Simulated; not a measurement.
Results of a calculation; reference values are marked as such.
Q: The mean radii <r> (bohr) of the occupied orbitals of an atom or ion are listed with their occupations. Level of theory: non-relativistic Kohn-Sham, LDA (Slater exchange, Perdew-Wang correlation), spin-unpolarised, spherical densities, point nucleus (a radial shooting solver on a logarithmic mesh with Libxc functionals).

| orbital | occ. | <r> |
|---|---|---|
| 1s | 2 | 0.01802 |
| 2s | 2 | 0.07571 |
| 2p | 6 | 0.06390 |
| 3s | 2 | 0.1901 |
| 3p | 6 | 0.1807 |
| 3d | 10 | 0.1572 |
| 4s | 2 | 0.4135 |
| 4p | 6 | 0.4153 |
| 4d | 10 | 0.4174 |
| 4f | 14 | 0.4204 |
| 5s | 2 | 0.9019 |
| 5p | 6 | 0.9603 |
| 5d | 10 | 1.157 |
| 6s | 2 | 2.315 |
| 6p | 4 | 2.866 |

Name the element and its charge.

A: Z = 84, polonium, charge 0: Po in [Hg] 6p4. The 1s radius gives Z: for a bare nucleus <r> = 1.5/Z, 0.01786 bohr for Z = 84, and screening makes it slightly larger (0.01802 here). The occupations add up to 84, and the charge is Z minus that.

Timing: the calculation behind this took 0.11 s (wall time) on one thread (processor not recorded).
